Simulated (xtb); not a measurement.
xtb input (GFN1-xTB):

```bash
xtb mol.xyz --gfn 1 --opt tight --chrg 0 --uhf 0
```
mol.xyz:
```
3

W      0.00480055     0.00077764    -0.18365873
O      1.31289553     0.01813583     0.88441102
O     -1.35730065    -0.02532905     0.81443220
```

Output:

```
           -------------------------------------------------
          |                Calculation Setup                |
           -------------------------------------------------

           -------------------------------------------------
          |                 G F N 1 - x T B                 |
           -------------------------------------------------

        Reference                      10.1021/acs.jctc.7b00118
      * Hamiltonian:
        H0-scaling (s, p, d)           1.850000    2.250000    2.000000
        zeta-weighting                 0.000000
      * Dispersion:
        s8                             2.400000
        a1                             0.630000
        a2                             5.000000
        s9                             0.000000
      * Repulsion:
        kExp                           1.500000
        rExp                           1.000000
      * Coulomb:
        alpha                          2.000000
        third order                    atomic
        anisotropic                    false
      * Halogen bond correction:
        rad-scale                      1.300000
        damping                        0.440000

          ...................................................
          :                      SETUP                      :
          :.................................................:
          :  # basis functions                  18          :
          :  # atomic orbitals                  17          :
          :  # shells                            7          :
          :  # electrons                        18          :
          :  # halogen bonds                     0          :
          :  max. iterations                   250          :
          :  Hamiltonian                  GFN1-xTB          :
          :  restarted?                      false          :
          :  GBSA solvation                  false          :
          :  PC potential                    false          :
          :  electronic temp.          300.0000000     K    :
          :  accuracy                    1.0000000          :
          :  -> integral cutoff          0.2500000E+02      :
          :  -> integral neglect         0.1000000E-07      :
          :  -> SCF convergence          0.1000000E-05 Eh   :
          :  -> wf. convergence          0.2000000E-04 e    :
          :  Broyden damping             0.4000000          :
          :  net charge                          0          :
          :  unpaired electrons                  0          :
          ...................................................

 iter      E             dE          RMSdq      gap      omega  full diag
   1    -11.6875661 -0.116876E+02  0.101E+01    0.40       0.0  T
   2    -11.6886206 -0.105444E-02  0.618E+00    0.42       1.0  T
   3    -11.6878154  0.805154E-03  0.769E-01    0.41       1.0  T
   4    -11.6888034 -0.988029E-03  0.828E-03    0.42       7.0  T
   5    -11.6888034  0.425594E-08  0.564E-03    0.42      10.2  T
   6    -11.6888034 -0.442158E-08  0.412E-05    0.42    1400.8  T
   7    -11.6888034 -0.244427E-11  0.280E-06    0.42   20652.1  T
[...]

 SCC (total)                   0 d,  0 h,  0 min,  0.001 sec
 SCC setup                      ...        0 min,  0.000 sec (  3.129%)
 Dispersion                     ...        0 min,  0.000 sec (  0.596%)
 classical contributions        ...        0 min,  0.000 sec (  0.300%)
 integral evaluation            ...        0 min,  0.000 sec ( 36.421%)
 iterations                     ...        0 min,  0.000 sec ( 13.017%)
 molecular gradient             ...        0 min,  0.001 sec ( 42.842%)
 printout                       ...        0 min,  0.000 sec (  3.239%)

         :::::::::::::::::::::::::::::::::::::::::::::::::::::
         ::                     SUMMARY                     ::
         :::::::::::::::::::::::::::::::::::::::::::::::::::::
         :: total energy             -11.633488488668 Eh    ::
         :: gradient norm              0.000482871598 Eh/a0 ::
         :: HOMO-LUMO gap              0.000000000000 eV    ::
         ::.................................................::
         :: SCC energy               -11.704376612412 Eh    ::
         :: -> electrostatic           0.180020658800 Eh    ::
         :: repulsion energy           0.071397228666 Eh    ::
         :: dispersion energy         -0.000509104922 Eh    ::
         :: halogen bond corr.         0.000000000000 Eh    ::
         :: add. restraining           0.000000000000 Eh    ::
         :: total charge              -0.000000000000 e     ::
         :::::::::::::::::::::::::::::::::::::::::::::::::::::

           -------------------------------------------------
          |                Property Printout                |
           -------------------------------------------------

    * Orbital Energies and Occupations

         #    Occupation            Energy/Eh            Energy/eV
      -------------------------------------------------------------
         1        2.0000           -0.6934487             -18.8697
         2        2.0000           -0.6888732             -18.7452
         3        2.0000           -0.5015181             -13.6470
         4        2.0000           -0.5015181             -13.6470
         5        2.0000           -0.4812676             -13.0960
         6        2.0000           -0.4651432             -12.6572
         7        2.0000           -0.4651432             -12.6572
         8        2.0000           -0.4456877             -12.1278
         9        1.0000           -0.3584634              -9.7543 (HOMO)
        10        1.0000           -0.3584634              -9.7543 (LUMO)
        11                         -0.2547463              -6.9320
        12                         -0.2032504              -5.5307
        13                         -0.2032504              -5.5307
        14                         -0.0746298              -2.0308
        15                         -0.0746298              -2.0308
        16                          0.2916679               7.9367
        17                          1.1240999              30.5883
      -------------------------------------------------------------
                  HL-Gap            0.0000000 Eh            0.0000 eV
             Fermi-level           -0.3584634 Eh           -9.7543 eV

  Mulliken/CM5 charges         n(s)   n(p)   n(d)
     1W     1.46912  1.94684   0.191  0.644  3.696
     2O    -0.73456 -0.97342   1.739  4.996  0.000
     3O    -0.73456 -0.97342   1.739  4.996  0.000

Wiberg/Mayer (AO) data.
largest (>0.10) Wiberg bond orders for each atom

 ---------------------------------------------------------------------------
     #   Z sym  total        # sym  WBO       # sym  WBO       # sym  WBO
 ---------------------------------------------------------------------------
     1  74 W    3.785 --     3 O    1.892     2 O    1.892
     2   8 O    2.067 --     1 W    1.892     3 O    0.175
     3   8 O    2.067 --     1 W    1.892     2 O    0.175
 ---------------------------------------------------------------------------

Topologies differ in total number of bonds
Writing topology from bond orders to xtbtopo.mol

 dipole moment from electron density (au)
     X       Y       Z
   0.0000   0.0000  -0.0010  total (Debye):    0.003

           -------------------------------------------------
          |                Geometry Summary                 |
           -------------------------------------------------

      molecular mass/u    :      215.8405874
   center of mass at/Å    :       -0.0131986      -0.0021380       0.5049486
Note: The following floating-point exceptions are signalling: IEEE_DENORMAL
normal termination of xtb
  moments of inertia/u·Å² :        0.1293526E-05   0.9235331E+02   0.9235331E+02
rotational constants/cm⁻¹ :        0.1303231E+08   0.1825341E+00   0.1825341E+00

 * 2 selected distances

     #   Z          #   Z                                           value/Å
     1  74 W        2   8 O                                       1.6988668 (max)
     1  74 W        3   8 O                                       1.6988666 (min)

 * 1 distinct bonds (by element types)

   Z      Z             #   av. dist./Å        max./Å        min./Å
   8 O   74 W           2     1.6988667     1.6988668     1.6988666

optimized geometry written to: xtbopt.xyz

           -------------------------------------------------
          | TOTAL ENERGY              -11.633488488668 Eh   |
          | GRADIENT NORM               0.000482871598 Eh/α |
          | HOMO-LUMO GAP               0.000000000000 eV   |
           -------------------------------------------------

------------------------------------------------------------------------
------------------------------------------------------------------------
 total:
 SCF:
 ANC optimizer:
```

The bent start has straightened to a linear molecule. Its two degenerate frontier orbitals hold one electron each through the electronic temperature, so despite `--uhf 0` this is not a closed-shell singlet. The triplet was not tried in this run, so neither the spin state nor the linear shape should be taken as the ground state's.
